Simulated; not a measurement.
Gas-phase electronic energies from the program, PBE0-D4/def2-TZVP geometries. CCSD(T)/CBS adds triple-zeta CCSD(T) − MP2 to the extrapolated MP2 energy (def2 sets, frozen cores). Functionals use def2-TZVPP. For Ge outer-core shells are correlated without core-valence functions, which leaves a few kJ/mol of doubt a bond. Scalar relativity is left out up to krypton. One conformer a species, not always the lowest.

Consider the redistribution: `C#C[SiH](F)Cl` + `C[SiH2][GeH2][F]` → `C[SiH2][SiH](F)Cl` + `C#[C][GeH2][F]`.

| level | ΔE (kJ/mol) |
| --- | --- |
| r2SCAN | 42.0 |
| MP2/def2-QZVPP | 39.9 |

**Question.** What does CCSD(T)/CBS give? (Best estimate.)

**Answer.** The calculation gave: +39.1 kJ/mol. The listed levels differ from it by 2.9, 0.8 kJ/mol.

Largest T1 diagnostic among the species: 0.013.

CCSD(T)/CBS has its own doubt, a few kJ/mol and more with outer-core shells, so smaller differences from it don't rank the levels.

Wall-clock times of runs on species here (7 to 11 atoms): PBE0-D4/def2-TZVPP single point (4 runs), 2.1 to 3.8 s each; CCSD(T)/def2-TZVPP single point (4 runs), 35 s to 3.1 min each. They ran on 2 to 4 threads of Arm Neoverse V2 (where recorded). Some hosts were shared, and the program was a development build.
